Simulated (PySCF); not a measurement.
# Frontier orbitals and the lowest excitations

Compound: C5H4O3.
Numbering: `[O:1]=[C:2]([OH:3])[c:4]1[cH:5][cH:6][cH:7][o:8]1` (hydrogens: H9 on O3; H10 on C5; H11 on C6; H12 on C7)

Geometry (PBE0-D3(BJ)/def2-SVP, Å), atoms numbered from 1 in this order:
```
atom  x, y, z in Å
O1     2.279    1.166   -0.643
C2     1.721    0.138   -0.350
O3     2.346   -1.040   -0.252
C4     0.287    0.054   -0.068
C5    -0.665    1.039   -0.083
C6    -1.888    0.406    0.270
C7    -1.578   -0.911    0.472
O8    -0.273   -1.130    0.269
H9     3.276   -0.866   -0.457
H10   -0.485    2.084   -0.323
H11   -2.871    0.863    0.365
H12   -2.172   -1.777    0.756
```

Theory: TDDFT CAM-B3LYP/def2-SVPD, vertical, gas phase, core orbitals frozen in the response in PySCF 2.14.0, density-fitted response routines.

Kohn–Sham orbitals with the atoms that hold most of them (Löwdin shares over 4%, at most four atoms; ? is withheld):

```csv
orbital,ε (eV),atoms
HOMO-3,-11.08,"O3 45%, O1 37%, C2 12%"
HOMO-2,-10.00,"C6 25%, C5 25%, O8 22%, O1 7%"
HOMO-1,-9.99,"O1 65%, O3 11%, C2 9%, C4 5%"
HOMO,-8.53,"C4 26%, C7 25%, C6 14%, C5 12%"
LUMO,-0.39,?
LUMO+1,1.07,"O3 29%, C2 18%, H9 14%, O1 9%"
LUMO+2,1.57,"C6 19%, C7 17%, O3 13%, H11 11%"
```

**Question.** Give the leading atoms of the LUMO.

**Answer.** C2 (bonded to C and 2 O) 18%; C5 (bonded to 2 C and H) 15%; O1 (bonded to C) 15%; C4 (bonded to 2 C and O) 13%. By element: carbon 46% or more, oxygen 15% or more.

**Question.** How does S1 compare with the orbital gap of 8.14 eV?

**Answer.** S1 is at 5.36 eV (f = 0.329), 2.78 eV below the gap, made of HOMO→LUMO (88%). 

Next come S2 at 5.38 eV (f 0.034), HOMO-1→LUMO (76%), HOMO→LUMO (9%); S3 at 6.44 eV (f 0.020), HOMO-2→LUMO (75%), HOMO→LUMO+3 (15%); S4 at 6.91 eV (f 0.0034), HOMO→LUMO+1 (66%), HOMO→LUMO+2 (28%); S5 at 7.40 eV (f 0.063), HOMO→LUMO+3 (60%), HOMO-3→LUMO (21%), HOMO-2→LUMO (11%).

One conformer stands for the species.

Time and hardware: the TDDFT CAM-B3LYP/def2-SVPD run behind this (12 atoms in its input) took 69 s on one thread (processor not recorded).
